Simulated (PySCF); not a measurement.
Members of one family of related compounds. Level of theory: TDDFT CAM-B3LYP/def2-SVPD, vertical, gas phase, core orbitals frozen in the response (PySCF 2.14.0, density-fitted response routines). Geometries: PBE0-D3(BJ)/def2-SVP; one conformer of each isolated species. Triplets are in the Tamm–Dancoff approximation. 'Strongest' means the level of largest summed f among the lowest 15 singlets; it needn't be the same kind of state in each. Relativistic effects are left out although some hold elements past zinc.

Task: Rank by computed lowest singlet excitation energy, lowest first.
A. Cu(py)(CN) (`N#[C][Cu]<-[n]1ccccc1`)
B. Cu(py)(CF3) (`F[C](F)(F)[Cu]<-[n]1ccccc1`)
C. Cu(py)(SeMe) (`C[Se][Cu]<-[n]1ccccc1`)
D. Cu(py)(OtBu) (`CC(C)(C)[O][Cu]<-[n]1ccccc1`)

Result: C (2.95 eV), D (3.38 eV), B (3.77 eV), A (4.16 eV).

| SMILES | S1 (eV) | gap (eV) | f (strongest) | α (au) | LUMO (eV) | strongest (eV) | S1 mainly |
| --- | --- | --- | --- | --- | --- | --- | --- |
| C[Se][Cu]<-[n]1ccccc1 | 2.95 | 4.86 | 0.17 | 134.2 | -1.14 | 5.26 | H→L (95%) |
| CC(C)(C)[O][Cu]<-[n]1ccccc1 | 3.38 | 5.67 | 0.10 | 143.7 | -1.09 | 3.56 | H-1→L (83%) |
| F[C](F)(F)[Cu]<-[n]1ccccc1 | 3.77 | 6.34 | 0.10 | 100.4 | -1.32 | 5.74 | H→L (91%) |
| N#[C][Cu]<-[n]1ccccc1 | 4.16 | 7.05 | 0.11 | 98.8 | -1.44 | 4.91 | H→L (93%) |

H and L stand for HOMO and LUMO.

- `C[Se][Cu]<-[n]1ccccc1`: for S1 the Löwdin share of copper is 10% in HOMO and at most 13% in LUMO.
- `CC(C)(C)[O][Cu]<-[n]1ccccc1`: for S1 the Löwdin share of copper is 31% in HOMO-1 and at most 12% in LUMO.
- `F[C](F)(F)[Cu]<-[n]1ccccc1`: for S1 the Löwdin share of copper is 46% in HOMO and at most 13% in LUMO.
- `N#[C][Cu]<-[n]1ccccc1`: for S1 the Löwdin share of copper is 72% in HOMO and at most 13% in LUMO (metal-to-ligand charge transfer by this measure).

Time and hardware: 4 timed runs behind this (TDDFT CAM-B3LYP/def2-SVPD; inputs of 14 to 26 atoms) needed 72 s to 4.1 min of wall time each, on 1 to 2 threads of AMD EPYC 9R45 or Intel Xeon at 2.5 GHz. The hosts were shared, so the times are rough.
